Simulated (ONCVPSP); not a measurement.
**Plane-wave convergence, ONCV potential for Ac (Z = 89)**

```json
{"Element": "actinium (Ac)", "Generator": "ONCVPSP 4.0.1", "Type": "optimised norm-conserving Vanderbilt (ONCV)", "Functional": "LDA (Perdew-Wang 92)", "Relativity": "fully relativistic", "Frozen core": "[Xe] 4f14 5d10", "Valence charge": "11", "Reference configuration": "6s2 6p6 6d1 7s1.5 (charge +0.5)", "Partial waves": "6s+7s: rc 2.30 bohr, ncon 5, nbas 8, qcut 4.4 1/bohr, 2 projectors; 6p: rc 3.05 bohr, ncon 4, nbas 7, qcut 5.4 1/bohr, 2 projectors, debl 1.1 Ha; 6d: rc 3.65 bohr, ncon 4, nbas 8, qcut 3.8 1/bohr, 2 projectors, debl 3.9 Ha; f scattering state at 0.03 Ha: rc 3.80 bohr, ncon 3, nbas 7, qcut 3.1 1/bohr, 1 projector", "Local potential": "polynomial inside 2.25 bohr (lpopt 5, dvloc0 0 Ha)", "Core correction": "polynomial model core, fcfact 0.15"}
```

Open shells are filled in proportion to 2j + 1.

In the f channel the program set the typed energies aside and used -0.094 Ha (j = l + 1/2; the other j can differ).

For each optimised wave give the share of its norm inside rc, the residual kinetic energy above qcut (Ha) and the cutoffs (Ha) for errors of 10, 1, 0.1 and 0.01 mHa per electron.

```csv
wave,norm inside rc,residual KE,10 mHa,1 mHa,0.1 mHa,0.01 mHa
6s,0.909,1.3e-03,7.5,10.4,28.5,33.5
7s,0.065,4.8e-04,6.3,8.9,16.3,31.4
6p j=3/2,0.917,3.1e-08,2.8,6.8,9.1,10.8
p projector 2 j=3/2,0.111,4.4e-08,2.7,6.9,9.6,11.4
6p j=1/2,0.965,2.0e-08,3.6,4.8,5.9,9.7
p projector 2 j=1/2,0.140,5.3e-08,3.2,4.5,9.0,11.2
6d j=5/2,0.637,4.3e-08,2.6,3.8,4.8,5.6
d projector 2 j=5/2,0.165,5.8e-04,5.5,6.6,9.3,14.5
6d j=3/2,0.681,1.7e-07,2.9,4.1,5.1,6.0
d projector 2 j=3/2,0.170,3.8e-04,5.6,6.7,8.9,13.1
f projector 1 j=7/2,0.910,5.8e-03,4.6,13.6,26.5,60.9
f projector 1 j=5/2,0.928,6.3e-03,4.7,13.9,27.0,62.1
```

The occupied waves need 10 Ha and 28 Ha for 1 and 0.1 mHa.

The ONCVPSP run behind this needed 9.4 s (wall time) on one thread (processor not recorded).
